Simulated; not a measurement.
Start from `CSC(=N)N` and change one atom or group to get `N=[C](N)[InH2]`.

PBE0-D4/def2-TZVP geometries, multiplicity 1. Each molecule was computed in one conformer, which needn't be the lowest.

Elements past krypton have def2 core potentials.

```json
{"property": "LUMO energy (PBE/def2-TZVPP) / eV", "`CSC(=N)N`": "-0.60"}
{"property": "size of the dipole moment (B3LYP/def2-TZVPP) / D", "`CSC(=N)N`": "3.28"}
{"property": "HOMO–LUMO gap (PBE0/def2-TZVPP) / eV", "`CSC(=N)N`": "7.04"}
{"property": "LUMO energy (ωB97M-V/def2-TZVPP) / eV", "`CSC(=N)N`": "2.04"}
{"property": "HOMO–LUMO gap (PBE/def2-TZVPP) / eV", "`CSC(=N)N`": "4.87"}
{"property": "HOMO energy (PBE0/def2-TZVPP) / eV", "`CSC(=N)N`": "-6.69"}
```

(1) What does the change do to each property? (Best estimate.)

Results:

(1) The calculation gave: 
```json
{"property": "LUMO energy (PBE/def2-TZVPP) / eV", "`N=[C](N)[InH2]`": "-2.75", "shift": "-2.15"}
{"property": "size of the dipole moment (B3LYP/def2-TZVPP) / D", "`N=[C](N)[InH2]`": "2.32", "shift": "-0.96"}
{"property": "HOMO–LUMO gap (PBE0/def2-TZVPP) / eV", "`N=[C](N)[InH2]`": "4.49", "shift": "-2.55"}
{"property": "LUMO energy (ωB97M-V/def2-TZVPP) / eV", "`N=[C](N)[InH2]`": "-0.52", "shift": "-2.56"}
{"property": "HOMO–LUMO gap (PBE/def2-TZVPP) / eV", "`N=[C](N)[InH2]`": "2.53", "shift": "-2.34"}
{"property": "HOMO energy (PBE0/def2-TZVPP) / eV", "`N=[C](N)[InH2]`": "-6.52", "shift": "0.17"}
```

With PBE0 the HOMO rises by 0.17 eV and the LUMO falls by 2.38 eV, so the gap narrows by about 2.55 eV. PBE moves the HOMO by 0.19 eV and ωB97M-V by 0.15 eV. Dipoles are sizes alone; their direction can turn.

B3LYP here is the variant with VWN-RPA as its local correlation; programs differ in this.

Positive LUMOs are unbound, so they and the gaps depend on the basis.

Wall times of runs on species here (9 to 11 atoms): PBE0-D4/def2-TZVPP single point (2 runs), 2.6 to 4 s each on 2 to 4 threads; B97M-V/def2-TZVPP single point, 13 s on 2 threads; wB97M-V/def2-TZVPP single point (2 runs), 10 to 17 s each on 2 to 4 threads; PBE0-D4/def2-TZVP relaxation (2 runs), 33 to 97 s each on 2 to 4 threads; PBE0-D4/def2-TZVP vibrational analysis, 3 min on 2 threads. The processor was Arm Neoverse V1. The hosts were shared with other jobs. The program was a development build.
